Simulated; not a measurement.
Reactions of `[SiH3][S][GeH3]`.

Calculated with an electronic-structure code (gas phase, PBE0-D4/def2-TZVP geometries, no zero-point term in ΔE). CCSD(T)/CBS is the MP2 limit (def2-TZVPP, def2-QZVPP) plus CCSD(T) − MP2 in def2-TZVPP, frozen cores. This one scheme is used for every species. For Ge, Se outer-core shells are correlated without core-valence functions, which leaves a few kJ/mol of doubt a bond. Scalar relativity is left out up to krypton. Each species was taken in one conformer, which may not be the lowest.

Q: Order these by ΔE at CCSD(T)/CBS, lowest first. (An estimate is asked.)
A. `[SiH3][S][GeH3]` + `BSC(O)O` → `O[SiH2][S][GeH3]` + `BSCO`
B. `[SiH3][S][GeH3]` + `CC=[Se]` → `[SiH3]CC=[Se]` + `[SH][GeH3]`
C. `[SiH3][S][GeH3]` + `OCC(F)(F)F` → `F[C](F)(F)[GeH3]` + `OCS[SiH3]`
D. `[SiH3][S][GeH3]` + H₂ → GeH₄ + `[SiH3]S`
E. `[SiH3][S][GeH3]` + `C=[CH][Al]([OH])[OH]` → `C=C[SiH2][S][GeH3]` + `[OH][AlH][OH]`
F. `[SiH3][S][GeH3]` + `BC(C)C=N` → `B[CH]([GeH3])C=N` + `CS[SiH3]`
G. `[SiH3][S][GeH3]` + CH₃SH → `C[S][GeH3]` + `[SiH3]S`

A: A (-150.7 kJ/mol), E (-0.6 kJ/mol), G (+7.8 kJ/mol), D (+32.2 kJ/mol), F (+43.7 kJ/mol), B (+61.3 kJ/mol), C (+121.2 kJ/mol).

Largest T1 diagnostic: 0.016, for `[SiH3]CC=[Se]`.

Wall-clock times of runs on species here: CCSD(T)/def2-TZVPP single point (21 runs), 0.1 s to 2.8 min each. They ran on 2 to 4 threads of various AMD EPYC, Arm Neoverse and Intel Xeon processors (where recorded), plus one NVIDIA H100 GPU for 2 of the runs. Some shared hosts and GPUs; development build.
